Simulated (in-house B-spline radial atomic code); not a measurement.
Successive ionisation energies of rutherfordium; each step leads to the configuration of the next row (after the last: [Kr] 4d10 4f1). NIST's values go from ground level to ground level; the uncertainty of those that are theory runs from under 0.1 % in few-electron ions to several per cent in heavy many-electron ones. Computed with an all-electron radial atomic-structure program (B-spline basis): non-relativistic Hartree-Fock, average of the configuration, point nuclei.

For ions that NIST doesn't list, the configuration is carried over from the isoelectronic series.

This level leaves out relativity, spin-orbit splitting included, which matters for heavy ions.

```tsv
ion	configuration	ionisation energy (eV)	highest orbital	largest mean radius (bohr)
Rf47+	[Kr] 4d10 4f11	2550.0	4f	0.30155
Rf48+	[Kr] 4d10 4f10	2634.2	4f	0.30035
Rf49+	[Kr] 4d10 4f9	2719.4	4f	0.29915
Rf50+	[Kr] 4d10 4f8	2805.5	4f	0.29796
Rf51+	[Kr] 4d10 4f7	?	?	?
Rf52+	[Kr] 4d10 4f6	?	?	?
Rf53+	[Kr] 4d10 4f5	3070.0	4f	0.29438
Rf54+	[Kr] 4d10 4f4	?	?	?
Rf55+	[Kr] 4d10 4f3	3251.2	4f	0.292
Rf56+	[Kr] 4d10 4f2	3343.2	4f	0.29082
```

Problem. Fill in the row of Rf51+.

Solution. ionisation energy (eV): 2892.7; highest orbital: 4f; largest mean radius (bohr): 0.29676.

Problem. Fill in the row of Rf52+.

Solution. ionisation energy (eV): 2980.8; highest orbital: 4f; largest mean radius (bohr): 0.29557.

Problem. Fill in the row of Rf54+.

Solution. ionisation energy (eV): 3160.1; highest orbital: 4f; largest mean radius (bohr): 0.29319.

Time and hardware: 11 timed runs behind this took 0.05 to 0.19 s of wall time each (median 0.08 s), on one thread (processor not recorded).
